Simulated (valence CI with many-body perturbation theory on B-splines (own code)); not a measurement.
# Sensitivity of CI+MBPT for Sg⁴¹⁺

Computed by valence CI with perturbative core correlation (CI+MBPT): five valence electrons over a frozen Dirac-Fock core [Kr] 4d10 4f14, radial functions for each j: 6 s, 6 p, 5 d, 3 f, 1 g, with the one-electron correlation potential Σ1, the two-electron term Σ2, the three-electron term Σ3, Breit, model QED; selected CI, second order for the rest, scaled by the run's own slope (own B-spline code, finite nucleus).

The last digits are not significant, and no measured levels were compared; by estimate large intervals hold to a few tenths of a per cent, small ones and those within an open d or f shell to about a per cent. The list stops below the first excitations out of the core. The start configuration was taken from a lighter ion of the sequence.

The reference run has the lowest level (5s^2 5p1/2^2 5p3/2) J=3/2 and an ionisation energy of 1581.74 eV. Its largest variational space holds 10000 state functions.

Levels are named by their leading jj configuration (3d3/2^4 stands for four electrons in 3d with j = 3/2), which in mixed levels can hold well under half, so a name can repeat and another be missing.

Changed runs:
A. selection threshold (hartree) 2e-08 → 1e-06; screening of Σ1 on → off
B. box radius (bohr) 3.5554 → 5.03
C. correlating orbitals by l 3 3 3 2 1 → 4 4 0 0 0; highest l in the core sums 6 → 7
D. factor on the speed of light 1 → 0.9 (bad on purpose)

Excitation energies of the reference run in cm⁻¹, and shifts in cm⁻¹:

| Level | Reference | A | B | C | D |
| --- | --- | --- | --- | --- | --- |
| (5s^2 5p1/2^2 5d3/2) J=3/2 | 1207340 | +335 | -2.0 | +665 | +18178 |
| (5s^2 5p1/2 5p3/2^2) J=3/2 | 1437080 | +1097 | -0.1 | -520 |  |
| (5s^2 5p1/2 5p3/2^2) J=5/2 | 1470220 | +1094 | -0.1 | -61 |  |
| (5s^2 5p1/2^2 5d5/2) J=5/2 | 1508380 | +505 | -2.5 | +838 | +82211 |
| (5s^2 5p1/2 5p3/2^2) J=1/2 | 1515050 | +1097 | 0 | +221 |  |
| (5s 5p1/2^2 5p3/2^2) J=5/2 | 2233120 | +1070 | -0.9 | -213 |  |
| (5s 5p1/2^2 5p3/2^2) J=1/2 | 2329820 | +1077 | -0.9 | +378 |  |
| (5s 5p1/2^2 5p3/2^2) J=3/2 | 2337200 | +1083 | -1.0 | +247 |  |
| Ionisation energy (eV) | 1581.74 | +0.21 | -0.0009 | -0.15 | +5.34 |

A blank means that the level has no clear partner in that run.

Time and hardware: 5 timed runs behind this needed 1.7 to 2 min of wall time each (median 1.8 min), on one thread of Arm Neoverse N1. The hosts were shared with other jobs, which can slow a run.
